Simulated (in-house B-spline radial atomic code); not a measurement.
Successive ionisation energies of berkelium; each step leads to the configuration of the next row (after the last: [Kr] 4d10 4f5/2(1)). Dirac energy differences include first-order Breit, QED and recoil terms. NIST's values go from ground level to ground level; the uncertainty of those that are theory runs from under 0.1 % in few-electron ions to several per cent in heavy many-electron ones. Computed with an all-electron radial atomic-structure program (B-spline basis): Dirac-Hartree-Fock, jj configuration that fills j = l - 1/2 first, finite nuclei.

A number in brackets counts the electrons of a j subshell.

| ion | configuration | ionisation energy (eV) | tabulated value (eV) | tabulated kind | computed minus tabulated (eV) | highest orbital | largest mean radius (bohr) |
| --- | --- | --- | --- | --- | --- | --- | --- |
| Bk37+ | [Kr] 4d10 4f14 | 1664.1 | 1550 | tabulated theory | 114.1 | 4f7/2 | 0.32455 |
| Bk38+ | [Kr] 4d10 4f5/2(6) 4f7/2(7) | 1734.1 | 1630 | tabulated theory | 104.1 | 4f7/2 | 0.32266 |
| Bk39+ | [Kr] 4d10 4f5/2(6) 4f7/2(6) | 1805.3 | 1720 | tabulated theory | 85.3 | 4f7/2 | 0.32078 |
| Bk40+ | [Kr] 4d10 4f5/2(6) 4f7/2(5) | 1877.4 | 1800 | tabulated theory | 77.4 | 4f7/2 | 0.31891 |
| Bk41+ | [Kr] 4d10 4f5/2(6) 4f7/2(4) | 1950.6 | 1890 | tabulated theory | 60.6 | 4f7/2 | 0.31705 |
| Bk42+ | [Kr] 4d10 4f5/2(6) 4f7/2(3) | 2024.8 | 1970 | tabulated theory | 54.8 | 4f7/2 | 0.3152 |
| Bk43+ | [Kr] 4d10 4f5/2(6) 4f7/2(2) | 2100.0 | 2050 | tabulated theory | 50.0 | 4f7/2 | 0.31337 |
| Bk44+ | [Kr] 4d10 4f5/2(6) 4f7/2(1) | 2176.2 | 2140 | tabulated theory | 36.2 | 4f7/2 | 0.31185 |
| Bk45+ | [Kr] 4d10 4f5/2(6) | 2280.9 | 2240 | tabulated theory | 40.9 | 4f5/2 | 0.31042 |
| Bk46+ | [Kr] 4d10 4f5/2(5) | 2359.7 | 2320 | tabulated theory | 39.7 | 4f5/2 | 0.30893 |
| Bk47+ | [Kr] 4d10 4f5/2(4) | 2439.6 | 2410 | tabulated theory | 29.6 | 4f5/2 | 0.30744 |
| Bk48+ | [Kr] 4d10 4f5/2(3) | 2520.4 | 2490 | tabulated theory | 30.4 | 4f5/2 | 0.30596 |
| Bk49+ | [Kr] 4d10 4f5/2(2) | 2602.2 | 2580 | tabulated theory | 22.2 | 4f5/2 | 0.30448 |

Run times: 14 timed runs behind this needed 0.42 to 1.5 s of wall time each (median 0.76 s), on one thread (processor not recorded).
